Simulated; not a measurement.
Results of a calculation; reference values are marked as such.
No LIII, 50 electrons, occupied as [Kr] 4d10 4f4.

Level of theory: scalar-relativistic Kohn-Sham, exchange-only LDA, spin-polarised, spherical densities, point nucleus; open shells are filled with parallel spins first (spin-orbit coupling, left out, can overturn this in heavy ions) (a radial shooting solver on a logarithmic mesh with Libxc functionals).

Energy parts (eV):
part                   energy
total              -944680.83
kinetic            1187077.14
electron-nucleus  -2325260.66
Hartree             205521.47
exchange            -12018.78

Orbitals (lengths in bohr, moments of r in powers of bohr; <r^-3> diverges for s and p1/2; r(max) is where P^2 peaks; r(90%) holds 90 % of the orbital's charge):
1s up: occ. 1; eigenvalue (eV) -152884.1; <r^2> 0.0001916; r(90%) 0.0217; r(max) 0.006602
1s down: occ. 1; eigenvalue (eV) -152884.1; <r^2> 0.0001916; r(90%) 0.0217; r(max) 0.006602
2s up: occ. 1; eigenvalue (eV) -31805.58; <r^2> 0.002825; r(90%) 0.0764; r(max) 0.04074
2s down: occ. 1; eigenvalue (eV) -31805.10; <r^2> 0.002825; r(90%) 0.0764; r(max) 0.04074
2p up: occ. 3; eigenvalue (eV) -25759.62; <r^2> 0.002706; <r^-3> 74820; r(90%) 0.0770; r(max) 0.03613
2p down: occ. 3; eigenvalue (eV) -25759.14; <r^2> 0.002706; <r^-3> 74820; r(90%) 0.0770; r(max) 0.03613
3s up: occ. 1; eigenvalue (eV) -10102.58; <r^2> 0.01802; r(90%) 0.184; r(max) 0.1162
3s down: occ. 1; eigenvalue (eV) -10094.51; <r^2> 0.01800; r(90%) 0.184; r(max) 0.1161
3p up: occ. 3; eigenvalue (eV) -8457.583; <r^2> 0.02022; <r^-3> 19180; r(90%) 0.197; r(max) 0.1218
3p down: occ. 3; eigenvalue (eV) -8448.717; <r^2> 0.02020; <r^-3> 19220; r(90%) 0.197; r(max) 0.1217
3d up: occ. 5; eigenvalue (eV) -7284.702; <r^2> 0.01694; <r^-3> 1912; r(90%) 0.186; r(max) 0.1000
3d down: occ. 5; eigenvalue (eV) -7277.592; <r^2> 0.01691; <r^-3> 1915; r(90%) 0.186; r(max) 0.09995
4s up: occ. 1; eigenvalue (eV) -4323.751; <r^2> 0.07532; r(90%) 0.368; r(max) 0.2517
4s down: occ. 1; eigenvalue (eV) -4312.443; <r^2> 0.07543; r(90%) 0.368; r(max) 0.2518
4p up: occ. 3; eigenvalue (eV) -3751.323; <r^2> 0.08791; <r^-3> 6105; r(90%) 0.399; r(max) 0.2717
4p down: occ. 3; eigenvalue (eV) -3741.064; <r^2> 0.08808; <r^-3> 6084; r(90%) 0.399; r(max) 0.2718
4d up: occ. 5; eigenvalue (eV) -3291.685; <r^2> 0.08987; <r^-3> 593.4; r(90%) 0.409; r(max) 0.2696
4d down: occ. 5; eigenvalue (eV) -3281.490; <r^2> 0.09010; <r^-3> 590.9; r(90%) 0.409; r(max) 0.2698
4f up: occ. 4; eigenvalue (eV) -2880.947; <r^2> 0.07584; <r^-3> 146.7; r(90%) 0.385; r(max) 0.2220
4f down: occ. 0; eigenvalue (eV) -2868.704; <r^2> 0.07611; <r^-3> 146.4; r(90%) 0.386; r(max) 0.2223

The highest occupied level is 4f up at -2880.9 eV. Summed over all electrons, <r^2> = 2.231 bohr^2, which gives a Langevin (diamagnetic) susceptibility term of -1.77 x 10^-6 cm^3/mol. Spin moment in Bohr magnetons: 4. For comparison, the ionisation energy in NIST's Atomic Spectra Database is 2860 eV (theoretical). In exact Kohn-Sham theory the highest level is minus the ionisation energy, but local and semilocal functionals leave it too shallow, through self-interaction and a potential that decays too fast; potentials with the right tail come closer.

Run time: the calculation behind this took 0.24 s (wall time) on one thread (processor not recorded).
